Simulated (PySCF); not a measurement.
Molfile (atoms numbered from 1):
```
C3H16Si4
     RDKit          3D

 23 22  0  0  0  0  0  0  0  0999 V2000
    2.5813   -0.5988   -1.0114 C   0  0  0  0  0  0  0  0  0  0  0  0
    1.3960    0.8226   -0.6900 Si  0  0  0  0  0  4  0  0  0  0  0  0
    0.2838    0.4783    0.7999 C   0  0  2  0  0  0  0  0  0  0  0  0
    1.2590    0.3833    2.4090 Si  0  0  0  0  0  4  0  0  0  0  0  0
   -0.8347   -1.0223    0.5661 Si  0  0  0  0  0  4  0  0  0  0  0  0
   -1.8967   -0.8700   -0.9805 C   0  0  0  0  0  0  0  0  0  0  0  0
   -2.9587    0.6800   -1.0687 Si  0  0  0  0  0  4  0  0  0  0  0  0
    3.2120   -0.3800   -1.8866 H   0  0  0  0  0  0  0  0  0  0  0  0
    2.0365   -1.5352   -1.2091 H   0  0  0  0  0  0  0  0  0  0  0  0
    3.2435   -0.7690   -0.1484 H   0  0  0  0  0  0  0  0  0  0  0  0
    0.5494    1.0467   -1.9061 H   0  0  0  0  0  0  0  0  0  0  0  0
    2.1665    2.0830   -0.4425 H   0  0  0  0  0  0  0  0  0  0  0  0
   -0.3798    1.3597    0.9014 H   0  0  0  0  0  0  0  0  0  0  0  0
    2.0994    1.6080    2.5893 H   0  0  0  0  0  0  0  0  0  0  0  0
    2.1648   -0.8074    2.4007 H   0  0  0  0  0  0  0  0  0  0  0  0
    0.3385    0.2589    3.5812 H   0  0  0  0  0  0  0  0  0  0  0  0
   -1.7309   -1.1676    1.7574 H   0  0  0  0  0  0  0  0  0  0  0  0
    0.0114   -2.2558    0.4829 H   0  0  0  0  0  0  0  0  0  0  0  0
   -1.2507   -0.9062   -1.8748 H   0  0  0  0  0  0  0  0  0  0  0  0
   -2.5589   -1.7519   -1.0296 H   0  0  0  0  0  0  0  0  0  0  0  0
   -3.8705    0.6427   -2.2533 H   0  0  0  0  0  0  0  0  0  0  0  0
   -3.7923    0.8055    0.1678 H   0  0  0  0  0  0  0  0  0  0  0  0
   -2.1023    1.9015   -1.1740 H   0  0  0  0  0  0  0  0  0  0  0  0
  1  2  1  0
  2  3  1  0
  3  4  1  0
  3  5  1  0
  5  6  1  0
  6  7  1  0
  1  8  1  0
  1  9  1  0
  1 10  1  0
  2 11  1  0
  2 12  1  0
  3 13  1  1
  4 14  1  0
  4 15  1  0
  4 16  1  0
  5 17  1  0
  5 18  1  0
  6 19  1  0
  6 20  1  0
  7 21  1  0
  7 22  1  0
  7 23  1  0
M  END
```

Geometry: PBE0-D3(BJ)/def2-SVP; GIAO absolute shieldings from PySCF 2.14.0 with density-fitted response routines, gas phase, non-relativistic, averaged over equivalent atoms.

At PBE0/pcSseg-1 (227 basis functions, 90 s wall time on 1 thread of an Arm Neoverse N1, shared host):
```
      atoms  σ (ppm)
         C1    193.2
         C6    197.8
         C3    202.1
        Si5    387.6
        Si2    390.9
        Si4    417.3
        Si7    421.9
        H18    26.89
        H11    26.91
        H12    26.97
        H17    27.00
H14/H15/H16    27.23
H21/H22/H23    27.31
  H8/H9/H10    31.04
        H19    31.18
        H20    31.52
        H13    32.02
```

Problem. Estimate the result of repeating the calculation with KT3/pcSseg-1.

Solution. 
```tsv
atoms	σ at KT3/pcSseg-1	change
C1	190.2	-3.0
C6	193.9	-3.9
C3	197.8	-4.3
Si5	401.3	+13.7
Si2	404.2	+13.3
Si4	430.7	+13.4
Si7	434.6	+12.7
H18	27.02	+0.13
H11	27.02	+0.11
H12	27.13	+0.16
H17	27.16	+0.16
H14/H15/H16	27.40	+0.17
H21/H22/H23	27.47	+0.16
H8/H9/H10	31.09	+0.05
H19	31.13	-0.05
H20	31.49	-0.03
H13	31.88	-0.14
```

The largest change is at Si5 (silicon bonded to 2 C, 2 H). Cost: 227 basis functions, 100 s wall time on 1 thread of an Arm Neoverse N1, shared host. The order of the carbon signals is the same at both levels.
